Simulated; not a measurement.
A structure relaxed at PBE0-D4/def2-TZVP, charge 0, multiplicity 1:

Cartesian coordinates in Å:
```
C -0.003 0.397 1.206
N 0.045 1.345 0.359
C 0.049 0.910 -1.013
O -0.001 -0.498 -1.155
Si -0.052 -1.258 0.310
H -0.009 0.654 2.264
H 0.959 1.291 -1.490
H -0.815 1.357 -1.516
H -1.292 -2.054 0.500
H 1.120 -2.144 0.535
```

(1) Give its formula and SMILES.

(2) Point group (tolerance 0.08 Å, 0.16 Å for H)?

(3) Summarise the bond lengths by kind.

Answers

(1) C2H5NOSi, `C1=NCO[SiH2]1`.

(2) Cs.

(3) 2 × C–N 1.272 to 1.439 Å; 1 × C–Si 1.882 Å; 3 × C–H 1.089 to 1.096 Å; 1 × C–O 1.416 Å; 1 × O–Si 1.652 Å; 2 × H–Si 1.486 Å.

Program: an electronic-structure code.

Wall-clock time of a run on this molecule (10 atoms): PBE0-D4/def2-TZVP relaxation, 15 s. It ran on 4 threads of Arm Neoverse V2. The host was shared, so the time is rough. The program was a development build.
